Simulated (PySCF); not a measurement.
Intended: I₂Pb (SMILES [I][Pb][I]), singlet, geometry from GFN2-xTB (such geometries of metal compounds can be far from the true shape) (core potentials on I, Pb), M06L/def2-SVP in PySCF.

PySCF was given this input:
```python
from pyscf import gto, scf, dft

mol = gto.Mole()
mol.atom = '''
    Pb   -0.00852880   -0.00721361    0.96279553
    I     1.06067820   -1.86389256   -0.74947342
    I    -1.04748270    1.87505324   -0.74013476
'''
mol.basis = 'def2-svp'
mol.ecp = {'I': 'def2-svp', 'Pb': 'def2-svp'}
mol.verbose = 4
mol.build()

mf = dft.RKS(mol)
mf.xc = 'm06l'
mf.disp = 'd3-bj'
mf.kernel()
```

It wrote (shortened):

```
number of NR cGTOs = 78
basis = def2-svp
ecp = {'I': 'def2-svp', 'Pb': 'def2-svp'}

******** <class 'pyscf.dft.rks.RKS'> ********
method = RKS
initial guess = minao
damping factor = 0
level_shift factor = 0
DIIS = <class 'pyscf.scf.diis.CDIIS'>
diis_start_cycle = 1
diis_space = 8
diis_damp = 0
SCF conv_tol = 1e-09
SCF conv_tol_grad = None
SCF max_cycles = 50
direct_scf = True
direct_scf_tol = 1e-13
XC library pyscf.dft.libxc version 7.1.2
    S. Lehtola, C. Steigemann, M. J. T. Oliveira, and M. A. L. Marques,  SoftwareX 7, 1–5 (2018)
XC functionals = m06l
    Y. Zhao and D. G. Truhlar,  J. Chem. Phys. 125, 194101 (2006)
    Y. Zhao and D. G. Truhlar,  J. Chem. Phys. 125, 194101 (2006)
    Y. Zhao and D. G. Truhlar,  Theor. Chem. Acc. 120, 215 (2008)
radial grids:
    Treutler-Ahlrichs [JCP 102, 346 (1995); DOI:10.1063/1.469408] (M4) radial grids

becke partition: Becke, JCP 88, 2547 (1988); DOI:10.1063/1.454033
pruning grids: <function nwchem_prune>
grids dens level: 3
symmetrized grids: False
atomic radii adjust function: <function treutler_atomic_radii_adjust>
small_rho_cutoff = 0
Set gradient conv threshold to 3.16228e-05
Initial guess from minao.
tot grids = 67144
Traceback (most recent call last):
  File "input.py", line 17, in <module>
    mf.kernel()
  File "<string>", line 2, in kernel
  File "site-packages/pyscf/scf/hf.py", line 2099, in scf
  File "site-packages/pyscf/scf/hf.py", line 133, in kernel
  File "site-packages/pyscf/scf/hf.py", line 311, in energy_tot
  File "site-packages/pyscf/scf/dispersion.py", line 256, in check_disp
ValueError: Unknown dispersion version d3-bj.
```

Find the mistake and give the fix.

The dispersion key is misspelt. The program stops before any SCF cycle: `ValueError: Unknown dispersion version d3-bj.`. Mend: drop it, as the mended run does. The key is properly spelt d3bj, but M06L has no standard D3(BJ) parameters; its D3 correction uses zero damping.
```diff
 mf.xc = 'm06l'
-mf.disp = 'd3-bj'
 mf.kernel()
```
The mended run converges to -788.84518 Eh.
